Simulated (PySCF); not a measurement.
Isomers of C7H5 (doublet state), mass 89.039 u with the commonest isotopes. The calculation used PBE0-D3(BJ)/def2-SVP geometry optimisation, gas phase in PySCF 2.14.0. One conformer each, none proved a minimum here; rigid rotors.

Problem. Order these by dipole moment, smallest first.
A. `[CH]1c2ccccc21` [radical]
B. `[c]1ccc2c(c1)C2` [radical]
C. `[c]1cccc2c1C2` [radical]

Solution. A (0.13 D), B (0.73 D), C (1.21 D).

Problem. Order these by rotational constant B, smallest first.
A. `[c]1ccc2c(c1)C2` [radical]
B. `[c]1cccc2c1C2` [radical]
C. `[CH]1c2ccccc21` [radical]

Solution. B (3163 MHz), A (3358 MHz), C (3470 MHz).

| SMILES | point group | Ia (u·Å²) | Ib (u·Å²) | Ic (u·Å²) | κ | μa (D) | μb (D) | μc (D) |
| --- | --- | --- | --- | --- | --- | --- | --- | --- |
| [c]1ccc2c(c1)C2 | Cs | 90.21 | 150.52 | 237.34 | -0.29 | 0.59 | 0.43 | 0.00 |
| [c]1cccc2c1C2 | Cs | 82.55 | 159.80 | 238.95 | -0.48 | 0.13 | 1.20 | 0.00 |
| [CH]1c2ccccc21 | C2v | 91.68 | 145.63 | 237.31 | -0.21 | 0.13 | 0.00 | 0.00 |

Cost: 3 timed runs behind this (PBE0-D3(BJ)/def2-SVP geometry optimisation; inputs of 12 atoms) took 45 to 52 s of wall time each, on one thread (processor not recorded).
